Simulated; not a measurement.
```yaml
crystal:
  periodic: [false, false, false]
  atoms:
    - {symbol: F, position_ang: [-2.536590, -1.049440, 2.685531]}
    - {symbol: Si, position_ang: [-1.689904, -1.515732, 1.407751]}
    - {symbol: F, position_ang: [-2.038487, -3.053948, 1.125963]}
    - {symbol: C, position_ang: [0.092948, -1.259963, 1.648480]}
    - {symbol: C, position_ang: [1.229690, -0.827021, 1.455782]}
    - {symbol: Si, position_ang: [2.580487, 0.110346, 0.682136]}
    - {symbol: F, position_ang: [3.244286, 1.151571, 1.703052]}
    - {symbol: F, position_ang: [3.741838, -0.852947, 0.143261]}
    - {symbol: C, position_ang: [1.716768, 0.952986, -0.676476]}
    - {symbol: C, position_ang: [0.792945, 1.296989, -1.414678]}
    - {symbol: Si, position_ang: [-0.890529, 1.405416, -2.089955]}
    - {symbol: F, position_ang: [-1.453989, 2.904670, -2.047307]}
    - {symbol: F, position_ang: [-0.956916, 0.901907, -3.609529]}
    - {symbol: C, position_ang: [-1.809911, 0.306160, -0.972723]}
    - {symbol: C, position_ang: [-2.022628, -0.470984, -0.041298]}
basis:
  gaussian: {orbitals: def2-TZVP}
magnetization: {spin_polarized: true, initial_magnetization: 2}
hamiltonian: {xc: pbe0, dispersion: d4}
scf: {omitted_lower_state_checks: [starts]}
output: {orbitals: {seedname: orbitals}}
```

```sh
$ dft run in.yaml --threads 4 --pin off --events-out ev --progress --plain --max-ram 6963MiB
```

Task: Does this run fit into the memory that it is given?

Result: No. It has 483 basis functions, and the program plans for 8 GiB where 7 GiB are given.

Cost: the PBE0-D4/def2-TZVP single point behind this (15 atoms in its input) lasted 9 s of wall time on 4 threads of Arm Neoverse V1. The host was shared with other jobs. The program was a development build.
